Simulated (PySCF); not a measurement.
Several molecules and their computed UV-vis stick spectra, shuffled. Computed with PySCF, TDDFT PBE0/def2-SVPD, vertical, gas phase, core orbitals frozen in the response. Geometries: GFN2-xTB; one conformer of each isolated species. Triplets are in the Tamm–Dancoff approximation.

A. `Cn1cccc1`
B. `C=C(C)/C(F)=C/C`
C. `CCO[Si@H](N)CC`

Lowest singlet levels (six at most, fewer where fewer were computed) with oscillator strengths:

1. 216 nm (f 0.000); 196 nm (f 0.130); 193 nm (f 0.021); 191 nm (f 0.024); 188 nm (f 0.000); 185 nm (f 0.031); T1 4.38 eV
2. 189 nm (f 0.025); 174 nm (f 0.006); 170 nm (f 0.004); 168 nm (f 0.009); 162 nm (f 0.005); 159 nm (f 0.029); T1 6.23 eV
3. 220 nm (f 0.636); 201 nm (f 0.000); 184 nm (f 0.050); 181 nm (f 0.000); 173 nm (f 0.019); 163 nm (f 0.005); T1 3.21 eV

Question: Which spectrum belongs to which structure?

Answer: 1 = A, 2 = C, 3 = B.
- A: S1 at 5.75 eV, HOMO→LUMO (97%); Löwdin shares by element: HOMO carbon 83% or more (atoms not listed hold the other 17%); LUMO carbon 35% or more, hydrogen 32% or more (atoms not listed hold the other 33%); HOMO -6.06 and LUMO 0.74 eV; point group Cs, 2 of its 6 listed states under f = 0.0005.
- B: S1 at 5.64 eV, HOMO→LUMO (96%); Löwdin shares by element: HOMO carbon 78% or more (atoms not listed hold the other 22%); LUMO carbon 75% or more (atoms not listed hold the other 25%); HOMO -6.63 and LUMO -0.78 eV; point group Cs, 2 of its 6 listed states under f = 0.0005.
- C: S1 at 6.55 eV, HOMO→LUMO (84%), HOMO→LUMO+1 (11%); Löwdin shares by element: HOMO nitrogen 48%, silicon 14%, hydrogen 10% or more, carbon 9% or more (atoms not listed hold the other 19%); LUMO silicon 25%, hydrogen 22% or more, nitrogen 9% (atoms not listed hold the other 45%); HOMO -7.30 and LUMO 0.53 eV.
A and B have S1 within 0.12 eV of each other; their strongest listed levels stand at 6.33 eV (f 0.130) and 5.64 eV (f 0.636).

Cost: 3 timed runs behind this (TDDFT PBE0/def2-SVPD; inputs of 13 to 20 atoms) took 26 to 93 s of wall time each, on one thread of Intel Xeon Platinum 8488C (where recorded). Some hosts were shared with other jobs, which can slow a run.
